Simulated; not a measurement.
Reaction (ligand exchange at the Al–C bond): `C=[C](S)[AlH][OH]` + NH₃ → `[NH2][AlH][OH]` + `C=CS`

Isolated molecules relaxed with PBE0-D4/def2-TZVP; ΔE leaves out vibrations. CBS: MP2 limit from def2 TZ/QZ plus the TZ coupled-cluster correction, frozen cores. This one scheme is used for every species. Functionals use def2-TZVPP. B3LYP here is the variant with VWN-RPA as its local correlation; programs differ in this. One conformer a species, not always the lowest.

Question: Is it downhill or uphill in electronic energy at CCSD(T)/CBS, and by how much? (Estimate.)

Answer: The calculation gave: Downhill: ΔE = -74.4 kJ/mol.

Question: What do these levels give: r2SCAN-D4, ωB97M-V, B3LYP, CAM-B3LYP, CCSD/def2-TZVPP, SCS-MP2/def2-QZVPP? (Estimate.)

Answer: the program gave: r2SCAN-D4 -75.4, ωB97M-V -75.4, B3LYP -82.3, CAM-B3LYP -85.1, CCSD/def2-TZVPP -78.0, SCS-MP2/def2-QZVPP -78.1 kJ/mol.

Largest T1 diagnostic among the species: 0.013.

From BLYP to BHLYP (50 % exact exchange), in def2-TZVPP and without D4, ΔE moves by −4.1 kJ/mol. Leaving LDA and LC-ωPBE aside and taking each functional with its dispersion term where it has one, the values, not all of them listed here, spread over 14.9 kJ/mol, from CAM-B3LYP-D4 to revPBE-D4. The D4 term adds +7.0 kJ/mol with B3LYP and +4.0 kJ/mol with PBE0; it sums over pairs of atoms, weighted by their polarisabilities, and B3LYP, whose exchange is more repulsive, gets the larger term.

Wall-clock times of runs on species here (4 to 10 atoms): revPBE-D4/def2-TZVPP single point (4 runs), 0.55 to 2.1 s each; PBE0-D4/def2-TZVP vibrational analysis (4 runs), 7.5 s to 2.4 min each. They ran on 2 to 4 threads of various AMD EPYC and Intel Xeon processors (where recorded). Some hosts were shared, and the program was a development build.
